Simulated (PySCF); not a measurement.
Species: AlMe2(trop), C9H11AlO2.
SMILES: `[CH3][Al]1([CH3])[O]c2cccccc2=[O]->1`

The closed-shell ground state was solved at several levels (PySCF, density fitting, gas phase, non-relativistic). The structure is a single PBE0-D3(BJ)/def2-SVP conformer in the gas phase; no vibrational or solvent corrections.

```
                          level  basis functions  total energy (Eh)  HOMO (eV)  LUMO (eV)  gap (eV)  dipole (D)
 PBE0/pcSseg-1 (pcSseg-2 on Al)              285          -741.8196      -6.61      -2.40      4.21        5.34
B3LYP/pcSseg-1 (pcSseg-2 on Al)              285          -742.5527      -6.40      -2.55      3.85        5.39
  PBE/pcSseg-1 (pcSseg-2 on Al)              285          -741.7762      -5.56      -3.10      2.46        4.75
```

(1) What might CAM-B3LYP/def2-SVPD (338 basis functions) give for the same quantities?

(2) Over all these levels, which gives the widest orbital gap and which the narrowest?

(3) In the pcSseg-1 (pcSseg-2 on Al) basis, how does the gap go with the fixed share of exact exchange?

(4) How far do the dipole and the HOMO energy spread over the levels?

Results:

(1) Total energy -741.8887 Eh, HOMO -7.77 eV, LUMO -1.42 eV, gap 6.35 eV, dipole 5.66 D.

(2) CAM-B3LYP/def2-SVPD (range-separated hybrid) has the widest, 6.35 eV, and PBE/pcSseg-1 (pcSseg-2 on Al) (GGA) the narrowest, 2.46 eV. Functional and basis both differ between the two, so the spread mixes both effects.

(3) PBE (0 %) 2.46 eV; B3LYP (20 %) 3.85 eV; PBE0 (25 %) 4.21 eV. Each rise in the share widens the gap here.

(4) The dipole runs from 4.75 to 5.66 D (mean 5.29 D) and the HOMO from -7.77 to -5.56 eV.

Wall-clock times with 23 atoms in the input: B3LYP/pcSseg-1 Al:pcSseg-2 NMR shielding, 49 s; PBE0/pcSseg-1 Al:pcSseg-2 NMR shielding, 65 s; PBE/pcSseg-1 Al:pcSseg-2 NMR shielding, 67 s; TDDFT CAM-B3LYP/def2-SVPD, 2.1 min. They ran on 2 threads of Intel Xeon Platinum 8488C. This isn't a like-for-like benchmark. The hosts were shared, so the times are rough.
